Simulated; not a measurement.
Reactions of `COB(O)OC`.

Gas-phase electronic energies from the program, PBE0-D4/def2-TZVP geometries. CBS: MP2 limit from def2 TZ/QZ plus the TZ coupled-cluster correction, frozen cores. This one scheme is used for every species. DFT in def2-TZVPP. B3LYP here is the variant with VWN-RPA as its local correlation; programs differ in this. def2 core potentials past Kr. For Br, Sn outer-core shells are correlated without core-valence functions, which leaves a few kJ/mol of doubt a bond. Scalar relativity is left out up to krypton. One conformer a species, not always the lowest.

```json
{"reaction": "`COB(O)OC` + `BNB` → `BN(B)C` + `COB(O)O`", "CCSD(T)/CBS(def2) (kcal/mol)": "-5.1"}
{"reaction": "`COB(O)OC` + `C[NH][SnH2][OH]` → `C[N](C)[SnH2][OH]` + `COB(O)O`", "CCSD(T)/CBS(def2) (kcal/mol)": "-6.7"}
{"reaction": "`COB(O)OC` + `OB(Br)Br` → `COB(Br)Br` + `COB(O)O`", "CCSD(T)/CBS(def2) (kcal/mol)": "?"}
{"reaction": "`COB(O)OC` + `NCBO` → `COBCN` + `COB(O)O`", "CCSD(T)/CBS(def2) (kcal/mol)": "2.8"}
```

Fill in the missing values. (Best estimate.)

Computed: `COB(O)OC` + `OB(Br)Br` → `COB(Br)Br` + `COB(O)O`: -1.7 kcal/mol.

Largest T1 diagnostic: 0.013, for `C[NH][SnH2][OH]`.

Wall times of runs on species here: PBE0-D4/def2-TZVP vibrational analysis (6 runs), 24 s to 2.6 min each. They ran on 2 to 4 threads of various AMD EPYC, Arm Neoverse and Intel Xeon processors (where recorded). Some shared hosts; development build.
